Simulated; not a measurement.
Reaction (substitution at a C–C bond): `CC(F)[TeH]` + `O[SiH]([SiH3])S` → `CO[SiH]([SiH3])S` + `FC[TeH]`

Gas-phase electronic energies from the program, PBE0-D4/def2-TZVP geometries. CCSD(T)/CBS adds triple-zeta CCSD(T) − MP2 to the extrapolated MP2 energy (def2 sets, frozen cores). Functionals use def2-TZVPP. HSE06 is defined as in plane-wave codes. Elements past krypton have def2 core potentials. For Te outer-core shells are correlated without core-valence functions, which leaves a few kJ/mol of doubt a bond. One conformer a species, not always the lowest.

| level | ΔE (kcal/mol) | difference from CCSD(T)/CBS |
| --- | --- | --- |
| PBE-D4 | 12.9 | -1.4 |
| B97M-V | 13.3 | -1.0 |
| r2SCANh-D4 | 13.6 | -0.7 |
| r2SCAN0-D4 | 13.8 | -0.5 |
| HSE06-D4 | 13.3 | -1.0 |
| ωB97X-V | 12.7 | -1.6 |
| ωB97M-V | 13.4 | -0.9 |
| B2PLYP | 12.9 | -1.4 |
| PBE-QIDH | 14.1 | -0.2 |
| PBE | 12.9 | -1.4 |
| PBE0 | 13.4 | -0.9 |
| r2SCAN0 | 13.9 | -0.4 |
| RPA@PBE/def2-TZVPP | 12.4 | -1.9 |
| MP2/def2-SVP | 13.6 | -0.7 |
| CCSD(T)/def2-TZVPP | 13.6 | -0.7 |
| MP2/CBS(def2) | 15.6 | 1.3 |
| CCSD(T)/CBS | 14.3 | 0 |

Largest T1 diagnostic among the species: 0.012.

From BLYP to BHLYP (50 % exact exchange), in def2-TZVPP and without D4, ΔE moves by +0.8 kcal/mol. At CCSD(T), def2-SVP lies −2.1 kcal/mol from the extrapolated value and def2-TZVPP −0.7 kcal/mol.

CCSD(T)/CBS has its own doubt, a few kJ/mol and more with outer-core shells, so smaller differences from it don't rank the levels.

Wall-clock times of runs on species here (6 to 13 atoms): PBE-D4/def2-TZVPP single point (4 runs), 1.2 to 14 s each; r2SCAN0-D4/def2-TZVPP single point (4 runs), 2.1 to 18 s each; wB97M-V/def2-TZVPP single point (4 runs), 4.6 to 39 s each; CCSD(T)/def2-TZVPP single point (4 runs), 25 s to 7.9 min each. They ran on 2 to 4 threads of various AMD EPYC and Intel Xeon processors (where recorded). Some hosts were shared, so the times are rough. The program was a development build.
